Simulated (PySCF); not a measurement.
Two-component Hartree-Fock for Md⁷⁹⁺ (mendelevium, charge +79)

Start: [Ar] 3d4; 3d3/2 filled at m_j = -3/2, -1/2, +1/2, +3/2. Calculated with PySCF 2.14 in an even-tempered Gaussian basis (15 s from 32 bohr⁻², ratio 2.8; 13 p from 42 bohr⁻², ratio 2.8; 8 d from 42 bohr⁻², ratio 2.8; 3 f from 130 bohr⁻², ratio 3): generalised Hartree-Fock with the X2C-1e Hamiltonian and a Gaussian nucleus; one run each with spin-orbit coupling (SO) switched off, then screened by Boettger's factors.

```
spinor shell  electrons  ε, spin-free (eV)  ε, screened SO (eV)  weight of nominal j (screened SO)  rms radius, screened SO (bohr)
       1s1/2          2          -153271.8            -153109.7                              1.000                          0.0131
       2s1/2          2           -35159.0             -35098.1                              1.000                          0.0531
       2p1/2          2           -29533.3             -34215.4                              1.000                          0.0440
       2p3/2          4           -29533.3             -27971.0                              1.000                          0.0545
       3s1/2          2           -13404.8             -13385.2                              1.000                           0.132
       3p1/2          2           -11802.0             -13043.5                              1.000                           0.124
       3p3/2          4           -11802.0             -11369.7                              1.000                           0.144
       3d3/2          4           -10776.6             -10943.1                              1.000                           0.122
```

```json
{"quantity": "E (hartree)", "spin-free": "-28186.54183", "screened SO": "-28371.22141"}
{"quantity": "M_J", "spin-free": "0", "screened SO": "0"}
{"quantity": "⟨J²⟩", "spin-free": "4.000", "screened SO": "0.000"}
{"quantity": "⟨L²⟩", "spin-free": "6.000", "screened SO": "2.656"}
{"quantity": "⟨S²⟩", "spin-free": "6.000", "screened SO": "2.656"}
```

Breit and QED terms are absent; they matter most for the inner s and p1/2 levels.

Densities and radii are taken from the X2C orbitals without a picture-change correction, which distorts them close to the nucleus.

Without spin-orbit coupling the j labels of p, d and f shells carry no meaning; the spin-free column gives the mean over the occupied spinors of each nl shell, and its ⟨J²⟩ belongs to a mixture of degenerate components.

Of two timed runs behind this, the shorter needed 4.9 s of wall time and the longer 8.8 s, on one thread of Intel Xeon Platinum 8488C. The hosts were shared with other jobs. Work shared with other runs, such as the integrals, isn't counted.
